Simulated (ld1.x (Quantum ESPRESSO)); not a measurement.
# curium (Cm) TM: all-electron and pseudo phase curves

Cm, norm-conserving Troullier–Martins (Kleinman–Bylander form), made with ld1.x (Quantum ESPRESSO) 7.5 (LDA (PZ), scalar-relativistic). Core [Xe] 4f14 5d10, reference 5f7 6s2 6p6 6d1 7s2 7p0. Waves: 6s (bound): rc 1.80 bohr; 6p (bound): rc 1.80 bohr; 6d (bound): rc 3.40 bohr; 5f (bound): rc 1.05 bohr. Local part: all-electron potential smoothed inside 2.50 bohr (lloc = -2). Core correction: Bessel-smoothed model core inside 0.75 bohr.

Occupied shells without a wave of their own: 7s. They enter only through the test configuration that unscreens the potential, and ld1.x also counts them in the model core charge.

The phase is arctan(r·u′/u) with u = r·R(r), unwrapped; energies in Ry, scanned from -6 to 5 Ry. A pole is an energy at which the radial function vanishes at the test radius. The pseudo phase is shifted by a multiple of π to meet the all-electron one at the reference energy, and phase errors are pseudo minus all-electron; the curves can meet again beyond the range given. Levels narrower than the energy grid can be missing from the lists of poles. n/a: not evaluated, since a narrow level or a reset projector energy made the automatic matching unsafe.

Task: For each channel, where are the poles, and over which energies does the pseudopotential scatter like the atom?

Result:

| channel | radius (bohr) | reference energy (Ry) | poles, all-electron | poles, pseudo | unbroken range about the reference energy with phases within 0.05 rad | phase error 1 Ry above the reference energy (rad) |
| --- | --- | --- | --- | --- | --- | --- |
| s | 3.69 | -4.14 | 0.65 | 0.48, 3.53 | n/a | n/a |
| p | 3.69 | -1.92 | -1.88, 1.84 | -1.88, 1.82 | below 3.4 | +0.000 |
| d | 3.69 | -0.16 | 0.23, 3.73 | 0.23, 3.66 | the whole range | -0.001 |
| f | 3.69 | -0.51 | -0.49, 2.36 | -0.49, 2.60 | below 0.7 | +0.020 |

ld1.x takes every shell without a wave as core, so the model core holds the 7s electrons as well and exchange and correlation see them twice. This cancels in the reference configuration, but the file is broken for other ones, and its errors say nothing about a proper core correction.

Phases in the p channel:

| E (Ry) | all-electron | pseudo |
| --- | --- | --- |
| -6.00 | 1.455 | 1.455 |
| -5.48 | 1.449 | 1.450 |
| -4.96 | 1.442 | 1.442 |
| -4.44 | 1.434 | 1.434 |
| -3.92 | 1.424 | 1.424 |
| -3.40 | 1.410 | 1.410 |
| -2.88 | 1.391 | 1.391 |
| -2.36 | 1.354 | 1.354 |
| -1.84 | -1.661 | -1.661 |
| -1.32 | -1.805 | -1.805 |
| -0.80 | -1.895 | -1.895 |
| -0.28 | -2.111 | -2.109 |
| 0.24 | -3.211 | -3.205 |
| 0.76 | -4.381 | -4.381 |
| 1.28 | -4.611 | -4.613 |
| 1.80 | -4.707 | -4.710 |
| 2.32 | -4.773 | -4.779 |
| 2.84 | -4.842 | -4.856 |
| 3.36 | -4.955 | -5.002 |
| 3.88 | -5.316 | -5.747 |
| 4.40 | -7.082 | -7.447 |
| 4.92 | -7.602 | -7.696 |

Timing: the run behind this took 4.3 s (wall time) on one thread (processor not recorded).
